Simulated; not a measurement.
Redistribution: C3H3F5 + CH4O → C3H3F5O + CH4

Gas-phase species: C3H3F5 `FC(F)C(F)C(F)F`, singlet; CH4O (methanol) `CO`, singlet; C3H3F5O `OC(F)(C(F)F)C(F)F`, singlet; CH4 (methane) `C`, singlet. The partners trade H for OH; both sit on C, so the bond types are kept.

Shapes, held fixed at every level: PBE0-D4/def2-TZVP. Flexible molecules stand in one conformer, not always the lowest. Programs: an electronic-structure code. The zero-point and thermal change to 298 K, harmonic and unscaled (PBE0-D4/def2-TZVP), is -5.3 kJ/mol.

| level | kind | ΔH(298 K) (kJ/mol) |
| --- | --- | --- |
| HF/def2-TZVPP | Hartree–Fock | -58.6 |
| PBE-D4/def2-TZVPP | GGA | -71.3 |
| r2SCAN-D4/def2-TZVPP | meta-GGA | -78.5 |
| BHLYP-D4/def2-TZVPP | global hybrid | -67.3 |
| PBE0-D4/def2-TZVPP | global hybrid | -70.0 |
| MP2/def2-SVP | perturbation theory | -92.8 |
| MP2/def2-TZVPP | perturbation theory | -71.8 |

MP2/def2-TZVPP gives ΔH(298 K) = -71.8 kJ/mol; the levels span -92.8 to -58.6. The median of the levels is -71.3. No measured value is set beside it here.

Time and hardware: 28 timed runs behind this (inputs of 5 to 12 atoms) took 0.2 s to 1.7 min of wall time each (median 2 s), on 2 to 5 threads of AMD EPYC 7R13 or AMD EPYC 9R45 (where recorded), plus one NVIDIA H100 GPU for 7 of the runs. Some hosts and some GPUs were shared with other jobs. The program was a development build.
